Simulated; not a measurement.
CH3BNSi, SMILES `N#C[B-][SiH3]` (excited singlet) (charge -1, multiplicity 1). This singlet is an excited state, 0.49 eV above the relaxed triplet at the level B3LYP/aug-cc-pVTZ // PBE0-D3(BJ)/def2-TZVPD.

Cartesian coordinates (Å):
SMILES: N#C[B-][SiH3]
```xyz
7

N      3.0943    -0.0645     0.1469
C      1.9857    -0.3101     0.4423
B      0.6136    -0.7075     0.9066
Si    -0.9923     0.1164     0.0909
H     -1.8715    -0.9618    -0.4795
H     -1.8272     0.7583     1.1640
H     -1.0025     1.1692    -1.0101
```
Charge -1, spin multiplicity 1.

Frozen-core energies in aug-cc-pVDZ from the program at a geometry from PBE0-D3(BJ)/def2-TZVPD; the HF reference has <S^2> = 0.00 (restricted, and unstable towards unrestricted orbitals) and the T1 diagnostic is 0.018.

| level | energy (Ha) | difference from CCSDT(Q) (mHa) |
|---|---|---|
| HF | -407.62819 | 551.84 |
| MP2 | -408.11133 | 68.70 |
| CCSD | -408.15130 | 28.73 |
| CCSD(T) | -408.17585 | 4.18 |
| CCSDT | -408.17740 | 2.63 |
| CCSDT(Q) | -408.18003 | 0.00 |
